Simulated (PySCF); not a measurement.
CH$_{2}$F, charge +1, singlet, geometry from GFN2-xTB (a state made from the parent by changing its charge); M062X/aug-cc-pVDZ run with PySCF.

The PySCF input:
```python
from pyscf import gto, scf, dft

mol = gto.Mole()
mol.atom = '''
    C    -0.585951    0.050918   -0.003303
    F     0.635927   -0.055261    0.003585
    H    -1.188624   -0.879736   -0.002264
    H    -1.019013    1.071576   -0.010181
'''
mol.basis = 'aug-cc-pvdz'
mol.charge = 1
mol.spin = 0
mol.verbose = 4
mol.build()

mf = dft.RKS(mol)
mf.xc = 'm062x'
mf.grids.atom_grid = (99, 590)
mf.kernel()
```

Q: Predict the main parts of the log of this PySCF run.

A: 
```
PySCF version 2.14.0

[INPUT] verbose = 4
[INPUT] num. atoms = 4
[INPUT] num. electrons = 16
[INPUT] charge = 1
[INPUT] spin (= nelec alpha-beta = 2S) = 0
[INPUT] symmetry False subgroup None
[INPUT] Mole.unit = angstrom
[INPUT] Symbol           X                Y                Z      unit          X                Y                Z       unit  Magmom
[INPUT]  1 C     -0.585951000000   0.050918000000  -0.003303000000 AA   -1.107286912415   0.096221074811  -0.006241765389 Bohr   0.0
[INPUT]  2 F      0.635927000000  -0.055261000000   0.003585000000 AA    1.201727865216  -0.104428155370   0.006774668157 Bohr   0.0
[INPUT]  3 H     -1.188624000000  -0.879736000000  -0.002264000000 AA   -2.246173825085  -1.662460101920  -0.004278339946 Bohr   0.0
[INPUT]  4 H     -1.019013000000   1.071576000000  -0.010181000000 AA   -1.925655487371   2.024985161657  -0.019239301674 Bohr   0.0

nuclear repulsion = 34.0532447569679
number of shells = 26
number of NR pGTOs = 92
number of NR cGTOs = 64
basis = aug-cc-pvdz
ecp = {}

******** <class 'pyscf.dft.rks.RKS'> ********
method = RKS
initial guess = minao
damping factor = 0
level_shift factor = 0
DIIS = <class 'pyscf.scf.diis.CDIIS'>
diis_start_cycle = 1
diis_space = 8
diis_damp = 0
SCF conv_tol = 1e-09
SCF conv_tol_grad = None
SCF max_cycles = 50
direct_scf = True
direct_scf_tol = 1e-13
XC library pyscf.dft.libxc version 7.1.2
    S. Lehtola, C. Steigemann, M. J. T. Oliveira, and M. A. L. Marques,  SoftwareX 7, 1–5 (2018)
XC functionals = m062x
    Y. Zhao and D. G. Truhlar,  Theor. Chem. Acc. 120, 215 (2008)
    Y. Zhao and D. G. Truhlar,  Theor. Chem. Acc. 120, 215 (2008)
radial grids:
    Treutler-Ahlrichs [JCP 102, 346 (1995); DOI:10.1063/1.469408] (M4) radial grids

becke partition: Becke, JCP 88, 2547 (1988); DOI:10.1063/1.454033
pruning grids: <function nwchem_prune>
grids dens level: 3
symmetrized grids: False
atomic radii adjust function: <function treutler_atomic_radii_adjust>
User specified grid scheme (99, 590)
small_rho_cutoff = 0
Set gradient conv threshold to 3.16228e-05
Initial guess from minao.
tot grids = 129712
init E= -139.2619647346
  HOMO = -0.392260588088136  LUMO = -0.118483711227948  gap/eV = 7.44985
cycle= 1 E= -138.618641881845  delta_E= 0.643  |g|= 0.552  |ddm|= 2.17
  HOMO = -0.831177591257958  LUMO = -0.495331754901073  gap/eV = 9.13883
cycle= 2 E= -138.642950724757  delta_E= -0.0243  |g|= 0.565  |ddm|= 0.76
  HOMO = -0.815069926814001  LUMO = -0.411432409746814  gap/eV = 10.98354
cycle= 3 E= -138.698180691061  delta_E= -0.0552  |g|= 0.131  |ddm|= 0.433
  HOMO = -0.791124703558034  LUMO = -0.385676999094346  gap/eV = 11.03279
cycle= 4 E= -138.700757647274  delta_E= -0.00258  |g|= 0.0114  |ddm|= 0.0861
  HOMO = -0.789964089874209  LUMO = -0.382654275959407  gap/eV = 11.08346
cycle= 5 E= -138.700789038352  delta_E= -3.14e-05  |g|= 0.000933  |ddm|= 0.0251
  HOMO = -0.7901180376492  LUMO = -0.382589388011874  gap/eV = 11.08942
cycle= 6 E= -138.700789444807  delta_E= -4.06e-07  |g|= 0.000163  |ddm|= 0.0025
  HOMO = -0.790169187900846  LUMO = -0.382620721210153  gap/eV = 11.08996
cycle= 7 E= -138.700789453544  delta_E= -8.74e-09  |g|= 3.71e-05  |ddm|= 0.000231
  HOMO = -0.79016786587912  LUMO = -0.382612270396826  gap/eV = 11.09015
cycle= 8 E= -138.700789453965  delta_E= -4.21e-10  |g|= 8.57e-06  |ddm|= 4.53e-05
  HOMO = -0.790168304215999  LUMO = -0.382612082424131  gap/eV = 11.09017
Extra cycle  E= -138.700789453982  delta_E= -1.69e-11  |g|= 6.56e-06  |ddm|= 1.09e-05
converged SCF energy = -138.700789453982
```
